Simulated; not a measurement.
Reactions of `C[SiH](Cl)[SnH3]`.

Isolated molecules relaxed with PBE0-D4/def2-TZVP; ΔE leaves out vibrations. CCSD(T)/CBS is the MP2 limit (def2-TZVPP, def2-QZVPP) plus CCSD(T) − MP2 in def2-TZVPP, frozen cores. This one scheme is used for every species, atoms too. DFT in def2-TZVPP. No spin–orbit coupling; open shells (•) take unrestricted orbitals. Spin–orbit coupling would lower the free atoms: a little for C, Cl, Si; strongly for Sn. Elements past krypton have def2 core potentials. Bonds to Br, Ge, Sn are less sure, by a few kJ/mol each and by 10 to 20 or more in all where they break to atoms, as the def2 sets lack core-valence functions. Scalar relativity is left out up to krypton. Each species was taken in one conformer, which may not be the lowest.

| reaction | ωB97X-V (kcal/mol) | CCSD/CBS(def2) (kcal/mol) | MP2/CBS(def2) (kcal/mol) | B2PLYP (kcal/mol) |
| --- | --- | --- | --- | --- |
| `C[SiH](Cl)[SnH3]` → `[CH3][SnH]([SiH3])[Cl]` | 2.8 | 1.0 | 0.8 | 1.7 |
| `C[SiH](Cl)[SnH3]` + `S[SiH2]Cl` → `C[SiH](Cl)S[SiH2]Cl` + `[SnH4]` | -12.3 | -10.6 | -12.6 | -11.0 |
| `C[SiH](Cl)[SnH3]` + `O[SiH2][GeH3]` → `C[SiH](Cl)[SiH2]O` + `[GeH3][SnH3]` | -2.0 | -1.5 | -1.3 | -1.8 |
| `C[SiH](Cl)[SnH3]` → C• + Cl• + 7 H• + Si• + Sn• | 805.3 | 793.5 | 798.1 | 784.3 |
| `C[SiH](Cl)[SnH3]` + `NBCBr` → `CNBCBr` + `Cl[SiH2][SnH3]` | 21.2 | 21.8 | 23.5 | 21.3 |
| `C[SiH](Cl)[SnH3]` + `[CH3][GeH]([SH])[Cl]` → `C[SiH](C)[SnH3]` + `[SH][GeH]([Cl])[Cl]` | 7.0 | 7.9 | 8.2 | 7.0 |
| `C[SiH](Cl)[SnH3]` → `C[Si]Cl` + `[SnH4]` | 52.8 | 51.7 | 56.5 | 48.4 |
| `C[SiH](Cl)[SnH3]` + H–F → `C[SiH](F)[SnH3]` + HCl | -7.8 | -7.0 | -4.6 | -8.5 |
| `C[SiH](Cl)[SnH3]` → `[SiH3][SnH2][CH2]Cl` | 44.6 | 44.4 | 45.1 | 44.6 |
| `C[SiH](Cl)[SnH3]` → `ClC[SiH2][SnH3]` | 40.6 | 41.5 | 42.9 | 41.4 |

Problem. Give the CCSD(T)/CBS values in the same order. (Best estimate.)

Solution. The program gave: 1.0, -11.2, -1.5, 802.7, 22.0, 7.7, 52.1, -6.3, 43.8, 41.2 kcal/mol.

Largest T1 diagnostic: 0.013, for `[SnH4]`.

Wall-clock times of runs on species here (2 to 11 atoms): CCSD(T)/def2-QZVPP single point (4 runs), 0.75 to 16 s each on 2 threads, plus one NVIDIA H100 GPU for 2 of the runs; PBE0-D4/def2-TZVP vibrational analysis (14 runs), 1.2 s to 4.1 min each on 2 to 4 threads, plus one NVIDIA H100 GPU for 2 of the runs. They ran on AMD EPYC 7R13 or Arm Neoverse V1 (where recorded). Some hosts and some GPUs were shared, so the times are rough. The program was a development build.
